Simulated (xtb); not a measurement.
xtb input:

```bash
xtb mol.xyz --gfn 2 --sp --chrg 0 --uhf 1
```
mol.xyz:
```
2

Cd    -0.00000000    -0.00000000    -1.44592233
I      0.00000000     0.00000000     1.30951456
```

Q: Predict the final energy.

A: -4.40845 Eh (GFN2-xTB).
